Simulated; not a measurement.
Program: an electronic-structure code.

The input (input.yaml):

```yaml
crystal:
  periodic: [false, false, false]
  atoms:
    - { symbol: W, position_ang: [0.280767, -0.280767, 0.268845] }
    - { symbol: Cl, position_ang: [-0.316761, 0.316761, 2.393222] }
    - { symbol: F, position_ang: [1.99806, 0.260049, -0.286461] }
    - { symbol: H, position_ang: [-0.088653, 1.32715, -0.063615] }
    - { symbol: H, position_ang: [-1.32715, 0.088653, -0.063615] }
    - { symbol: F, position_ang: [-0.260049, -1.99806, -0.286461] }
    - { symbol: H, position_ang: [-0.156214, 0.156214, -1.291915] }
basis:
  gaussian: { orbitals: def2-SVP }
hamiltonian:
  xc: pbe
md:
  timestep: -0.5
  n_steps: 25
  ensemble: nvt_langevin
  temperature: 300.0
  initial_velocities: maxwell_boltzmann
  seed: 52704
  friction: 0.01
```

Run as:

```bash
$ dft run input.yaml --threads 1 --pin off --max-ram 2048MiB --backend cpu --events-out ev --progress --plain --runs-dir out
```

Question: What happens when this is run?

Answer: The program refused the input.

```
Error: invalid value for `md.timestep`: must be finite and > 0; got -0.5 fs
```

Cost: the PBE/def2-SVP dynamics run behind this (7 atoms in its input) lasted 0.02 s of wall time on one thread of Intel Xeon 6975P-C (Granite Rapids). The host was shared, so the time is rough. The program was a development build.
